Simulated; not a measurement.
Consider the formal exchange of groups at a B–C bond: `FBC1(F)C=N1` + `FCOC(F)(F)F` → `FBOC(F)(F)F` + `FCC1(F)C=N1`.

Computed with an electronic-structure code on PBE0-D4/def2-TZVP structures; ΔE is electronic, products minus reactants. CCSD(T)/CBS is the MP2 limit (def2-TZVPP, def2-QZVPP) plus CCSD(T) − MP2 in def2-TZVPP, frozen cores. DFT in def2-TZVPP. B3LYP here is the variant with VWN-RPA as its local correlation; programs differ in this. One conformer a species, not always the lowest.

```
             level  ΔE (kcal/mol)  difference from CCSD(T)/CBS
            PBE-D4          -33.0                          3.0
         r2SCAN-D4          -34.6                          1.4
           PBE0-D4          -34.9                          1.1
          B3LYP-D4          -34.8                          1.2
           ωB97X-V          -35.0                          1.0
           ωB97M-V          -35.5                          0.5
            B2PLYP          -35.5                          0.5
               PBE          -33.1                          2.9
            r2SCAN          -34.6                          1.4
              PBE0          -34.9                          1.1
             B3LYP          -34.9                          1.1
     HF/def2-TZVPP          -37.8                         -1.8
    MP2/def2-TZVPP          -36.5                         -0.5
SCS-MP2/def2-TZVPP          -36.2                         -0.2
   CCSD/def2-TZVPP          -36.3                         -0.3
CCSD(T)/def2-TZVPP          -35.7                          0.3
     HF/def2-QZVPP          -38.0                         -2.0
    MP2/def2-QZVPP          -36.8                         -0.8
SCS-MP2/def2-QZVPP          -36.5                         -0.5
      HF/CBS(def2)          -38.0                         -2.0
     MP2/CBS(def2)          -36.8                         -0.8
    CCSD/CBS(def2)          -36.7                         -0.7
       CCSD(T)/CBS          -36.0                            0
```

Largest T1 diagnostic among the species: 0.013.

From PBE to PBE0 (25 % exact exchange), in def2-TZVPP and without D4, ΔE moves by −1.8 kcal/mol. In def2-TZVPP, CCSD(T) changes the Hartree–Fock value by +2.0 kcal/mol (the triples alone add +0.6 kcal/mol) and MP2 changes it by +1.2 kcal/mol.

CCSD(T)/CBS has its own doubt, a few kJ/mol and more with outer-core shells, so smaller differences from it don't rank the levels.

Wall-clock times of runs on species here (8 to 9 atoms): PBE-D4/def2-TZVPP single point (4 runs), 1.4 to 2.2 s each; B3LYP-D4/def2-TZVPP single point (4 runs), 2.5 to 4.1 s each; wB97X-V/def2-TZVPP single point (4 runs), 3.7 to 7 s each; wB97M-V/def2-TZVPP single point (4 runs), 5 to 9.5 s each; PBE0-D4/def2-TZVP relaxation (4 runs), 16 to 36 s each; CCSD(T)/def2-TZVPP single point (4 runs), 55 s to 5 min each. They ran on 2 to 4 threads of various Arm Neoverse and Intel Xeon processors. The hosts were shared with other jobs. The program was a development build.
